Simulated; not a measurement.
```yaml
crystal:
  periodic: [false, false, false]
  atoms:
    - {symbol: W, position_ang: [-0.351508, -0.001609, -0.518562]}
    - {symbol: C, position_ang: [-1.165177, -0.711781, 1.617462]}
    - {symbol: C, position_ang: [-1.152354, 0.723139, 1.618369]}
    - {symbol: C, position_ang: [0.218170, 1.146881, 1.566603]}
    - {symbol: C, position_ang: [1.046691, -0.014839, 1.608657]}
    - {symbol: C, position_ang: [0.197494, -1.160803, 1.566349]}
    - {symbol: H, position_ang: [-2.055894, -1.349776, 1.653489]}
    - {symbol: H, position_ang: [-2.031413, 1.377057, 1.655711]}
    - {symbol: H, position_ang: [0.572838, 2.184987, 1.553675]}
    - {symbol: H, position_ang: [2.139703, -0.024897, 1.561905]}
    - {symbol: H, position_ang: [0.532331, -2.205532, 1.553473]}
    - {symbol: C, position_ang: [1.867855, 0.000380, -1.084128]}
    - {symbol: F, position_ang: [1.962595, 0.002593, -2.457093]}
    - {symbol: F, position_ang: [2.593522, -1.091845, -0.672912]}
    - {symbol: F, position_ang: [2.588199, 1.094818, -0.669022]}
    - {symbol: C, position_ang: [-0.305617, 1.670076, -1.667653]}
    - {symbol: O, position_ang: [-0.324751, 2.663778, -2.271391]}
    - {symbol: C, position_ang: [-2.345803, 0.007017, -1.032324]}
    - {symbol: O, position_ang: [-3.359297, 0.016184, -1.622201]}
    - {symbol: C, position_ang: [-0.306995, -1.667753, -1.675381]}
    - {symbol: O, position_ang: [-0.320567, -2.658058, -2.285049]}
basis:
  gaussian: {orbitals: def2-TZVP, initial_orbitals: start.molden}
magnetization: {spin_polarized: true, initial_magnetization: 2}
hamiltonian: {xc: pbe0, dispersion: d4}
scf: {omitted_lower_state_checks: [starts]}
output: {orbitals: {seedname: orbitals}}
```

The file start.molden holds the orbitals of an earlier run on this structure, at another level or in another basis.

```sh
$ dft run in.yaml --threads 4 --pin off --events-out ev --progress --plain --max-ram 6963MiB
```

(1) Does this run fit into the memory that it is given?

Results:

(1) No. It has 535 basis functions, and the program plans for 10 GiB where 7 GiB are given.

Run time: the PBE0-D4/def2-TZVP single point behind this (21 atoms in its input) lasted 16 s of wall time on 4 threads of Arm Neoverse V1. The host was shared, and the program was a development build.
